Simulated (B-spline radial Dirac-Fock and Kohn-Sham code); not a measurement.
Magnetic form factor of the 3d shell of At⁶⁴⁺

System: the At⁶⁴⁺ ion, configuration 1s2 2s2 2p6 3s2 3p6 3d3.

The computed values come from a radial atomic solver: Dirac-Fock orbitals of the configuration average with a finite nucleus. ⟨j_K⟩ is the integral of the 3d radial density with the spherical Bessel function j_K(4πsr), s = sin θ/λ.

| s (Å⁻¹) | ⟨j0⟩ | ⟨j2⟩ | ⟨j4⟩ |
| --- | --- | --- | --- |
| 0 | 1.0000 | 0.0000 | 0.0000 |
| 0.05 | 0.9996 | 0.0002 | 0.0000 |
| 0.1 | 0.9983 | 0.0007 | 0.0000 |
| 0.15 | 0.9962 | 0.0015 | 0.0000 |
| 0.2 | 0.9932 | 0.0027 | 0.0000 |
| 0.25 | 0.9895 | 0.0042 | 0.0000 |
| 0.3 | 0.9849 | 0.0060 | 0.0000 |
| 0.35 | 0.9794 | 0.0082 | 0.0000 |
| 0.4 | 0.9732 | 0.0106 | 0.0000 |
| 0.45 | 0.9662 | 0.0134 | 0.0001 |
| 0.5 | 0.9585 | 0.0165 | 0.0001 |
| 0.6 | 0.9408 | 0.0234 | 0.0002 |
| 0.7 | 0.9203 | 0.0313 | 0.0004 |
| 0.8 | 0.8971 | 0.0402 | 0.0007 |
| 0.9 | 0.8716 | 0.0498 | 0.0011 |
| 1 | 0.8440 | 0.0602 | 0.0016 |
| 1.1 | 0.8144 | 0.0710 | 0.0023 |
| 1.2 | 0.7832 | 0.0822 | 0.0032 |
| 1.4 | 0.7169 | 0.1053 | 0.0056 |
| 1.6 | 0.6472 | 0.1283 | 0.0090 |

Radial moments of the shell: ⟨r²⟩ = 0.02301, ⟨r⁴⟩ = 0.0008829, ⟨r⁶⟩ = 5.090e-05 in powers of bohr.
